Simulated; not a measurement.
Program: an electronic-structure code. Geometries: PBE0-D4/def2-TZVP. ΔE: electronic, gas phase. CBS: MP2 limit from def2 TZ/QZ plus the TZ coupled-cluster correction, frozen cores. This one scheme is used for every species. Functionals use def2-TZVPP. B3LYP here is the variant with VWN-RPA as its local correlation; programs differ in this. HSE06 is defined as in plane-wave codes. For Ga, Se outer-core shells are correlated without core-valence functions, which leaves a few kJ/mol of doubt a bond. Scalar relativity is left out up to krypton. Each species was taken in one conformer, which may not be the lowest.

`C[Se][GaH][F]` + H₂ → `C[Se][GaH2]` + H–F  (hydrogenolysis of a Ga–F bond)

CCSD(T)/CBS gives +70.7 kJ/mol.

Problem. Another level gave +77.3 kJ/mol. Which?
A. r2SCAN/def2-TZVPP
B. B3LYP/def2-TZVPP
C. CCSD(T)/def2-TZVPP
D. HSE06-D4/def2-TZVPP

Solution. B. B3LYP 77.3, HSE06-D4 68.6, r2SCAN 83.2, CCSD(T)/def2-TZVPP 73.2 kJ/mol.

Largest T1 diagnostic among the species: 0.012.

From PBE to PBE0 (25 % exact exchange), in def2-TZVPP and without D4, ΔE moves by −6.0 kJ/mol. Leaving LDA and LC-ωPBE aside and taking each functional with its dispersion term where it has one, the values, not all of them listed here, spread over 16.2 kJ/mol, from HSE06-D4 to BLYP-D4. LDA lies −6.3 kJ/mol from PBE without D4.

CCSD(T)/CBS has its own doubt, a few kJ/mol and more with outer-core shells, so smaller differences from it don't rank the levels.

Wall times of runs on species here (2 to 8 atoms): BLYP-D4/def2-TZVPP single point (4 runs), 0.1 to 2.1 s each; PBE0-D4/def2-TZVP vibrational analysis (4 runs), 0.15 s to 2.2 min each. They ran on 2 to 4 threads of Arm Neoverse V1 (where recorded). Some hosts were shared, and the program was a development build.
